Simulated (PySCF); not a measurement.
This PySCF input asks for the NMR shieldings of SMILES [CH2](C(=C)C#N)[Al@@H-]([CH3])[AsH3+], C$_{5}$H$_{11}$AlAsN; the geometry comes from GFN2-xTB.

```python
import basis_set_exchange as bse
import numpy as np
from pyscf import gto, dft
from pyscf.prop import nmr

atoms = """
C    -3.307883    0.038418   -0.089796
C    -2.035266    0.263481   -0.428635
C    -1.427411    1.525035   -0.249347
N    -0.791672    2.477387   -0.133457
C    -1.029851   -0.728414   -0.906045
Al    0.441739   -0.761213    0.511314
C     2.050144   -1.911085    0.345362
As    1.806541    1.515212    0.029605
H    -3.745325   -0.939828   -0.193552
H    -3.935805    0.817725    0.307162
H    -0.581620   -0.367657   -1.846576
H    -1.526821   -1.677645   -1.129543
H    -0.053048   -0.225047    1.892093
H     2.506797   -1.821448   -0.651317
H     1.893858   -2.980585    0.514672
H     2.820804   -1.598351    1.063997
H     1.670017    2.113867    1.373057
H     3.296148    1.422588    0.201384
H     1.938850    2.846813   -0.617841
"""
names = dict.fromkeys(["C", "N", "Al", "As", "H"], "pcSseg-1")
basis = {el: gto.basis.parse(bse.get_basis(n, elements=[el], fmt="nwchem")) for el, n in names.items()}
mol = gto.M(atom=atoms, basis=basis, charge=0, verbose=0)
mf = dft.RKS(mol, xc="PBE0")
mf.grids.level = 2
mf.grids.alignment = dft.numint.BLKSIZE   # the property module wants whole blocks of grid points
mf.conv_tol = 1e-9
mf.kernel()

calc = nmr.RKS(mf)   # GIAO
C = mf.mo_coeff
Co = C[:, mf.mo_occ > 0]
resp = mf.gen_response(singlet=True, hermi=2)
def vind(x):   # induced exchange potential for any number of trial vectors
    d = np.einsum("pi,xij,qj->xpq", C, 2 * x.reshape(-1, C.shape[1], Co.shape[1]), Co, optimize=True)
    return np.einsum("xpq,pi,qj->xij", resp(d - d.transpose(0, 2, 1)), C, Co, optimize=True).ravel()
mo1, _ = nmr.rhf.solve_mo1(calc, with_cphf=vind)
sigma = calc.kernel(mo1)
for i, s in enumerate(sigma):   # ppm
    print("%2d %-2s %9.2f" % (i, mol.atom_pure_symbol(i), np.trace(s) / 3))
```

Task: What are the results?

Result: 
```
 0 C      59.74
 1 C      53.73
 2 C      54.17
 3 N     -41.06
 4 C     159.95
 5 Al    367.02
 6 C     192.81
 7 As   1887.06
 8 H      26.02
 9 H      26.04
10 H      29.79
11 H      29.84
12 H      26.91
13 H      31.79
14 H      31.81
15 H      31.86
16 H      28.45
17 H      28.88
18 H      28.06
```

These numbers come from an equivalent density-fitted implementation of the same equations, which agrees with the script to about 0.01 ppm for H and up to a few tenths of a ppm for heavy atoms, so last digits may differ.

Relativistic effects, spin–orbit coupling among them, are left out; they matter for As and for the light atoms bonded to it.

Size and cost of the density-fitted run: 222 basis functions, 85 s wall time on 1 thread of an Arm Neoverse V1, shared host; peak memory 1.1 GiB.
